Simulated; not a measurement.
Trial structure: CH7ClSi2 (intended: SMILES C[SiH2][SiH2]Cl), positions of C1 and Si3 exchanged.

```xyz
11

C      1.7068     0.1853     0.2643
Si    -0.3905     0.7624    -0.2381
Si    -1.5114    -0.7074     0.0185
Cl     2.3007    -1.4014    -0.9653
H     -1.4574    -1.0325     1.0777
H     -2.5547    -0.4238    -0.2293
H     -1.1870    -1.5386    -0.6407
H     -0.4568     1.1893    -1.6434
H     -0.8187     1.8652     0.6348
H      1.7721    -0.2341     1.6721
H      2.5969     1.3357     0.0494
```
Charge 0, spin multiplicity 1.

Problem. Where does a relaxation with B3LYP (VWN5)/def2-TZVP, restricted take it?

Solution. After 11 energy evaluations the energy has fallen by 302.7 kcal/mol and it settles into the isomer that the exchange set up, SMILES [SiH3][SiH2]CCl; bond lengths and angles adjust, but no atom changes partner. Against the start: Newly counted as bonds: C1–H10 (1.47 → 1.09 Å), C1–H11 (1.47 → 1.09 Å). The end point (C1): minimum.

Final geometry:
```xyz
11

C      1.6888     0.3494     0.2606
Si    -0.0686     0.8531    -0.2524
Si    -1.6223    -0.8893     0.0367
Cl     2.2599    -1.0760    -0.7007
H     -1.5185    -1.4355     1.4134
H     -2.9923    -0.3498    -0.1528
H     -1.4031    -1.9854    -0.9352
H     -0.0386     1.3045    -1.6650
H     -0.4514     2.0121     0.5996
H      1.7430     0.0641     1.3100
H      2.4032     1.1528     0.0860
```

Another start of this set ends 39.5 kcal/mol lower at this level (the intended structure, SMILES C[SiH2][SiH2]Cl; C1). Bonds are judged by distance (1.2 times the sum of covalent radii, 1.32 for bridging hydrogen, 1.5 where pieces are held stiffly; atoms across a flat four-ring of two O, N, S or halogen bridges, and doubly bridged s-block atoms, are not joined).
